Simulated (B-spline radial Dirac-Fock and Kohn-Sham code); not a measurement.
Calculated with an atomic code on a B-spline grid, using ΔSCF Dirac-Fock with Breit, self-energy and vacuum polarisation, finite nucleus, configuration average. The model has no electron correlation.

Q: Identify the element and charge state from the binding energies below (tabulated ground configuration; the least bound level is included).

```
level  binding energy (eV)
   M1               6307.9
   M3               4876.5
   N1               1794.2
   N4               1054.0
   O2                461.4
   P1                192.2
 O6,7                151.5
```

A: Am¹⁰⁺: Z = 95 with 85 electrons, [Xe] 4f14 5d10 5f3 6s2 6p2.

Q: An atom or ion in its tabulated ground configuration has these computed binding energies (the last is its least bound level). Which is it?

```
level  binding energy (eV)
   M1              10829.8
   M4               7355.0
   M5               6964.6
   N3               3046.0
   O1               1795.4
   O3               1473.8
 O4,5               1290.6
```

A: Mt³⁷⁺: Z = 109 with 72 electrons, [Xe] 4f14 5d4.

Q: An atom or ion in its tabulated ground configuration has these computed binding energies (the last is its least bound level). Which is it?

```
level  binding energy (eV)
    K               2548.7
   L1                302.1
   L2                237.2
   L3                236.0
   M1                70.80
```

A: S⁴⁺: Z = 16 with 12 electrons, [Ne] 3s2. The hydrogen-like estimate √(E/Ry) = 13.7 for the K level lies 2.3 below Z; the outermost level, at 70.80 eV, points to the charge.
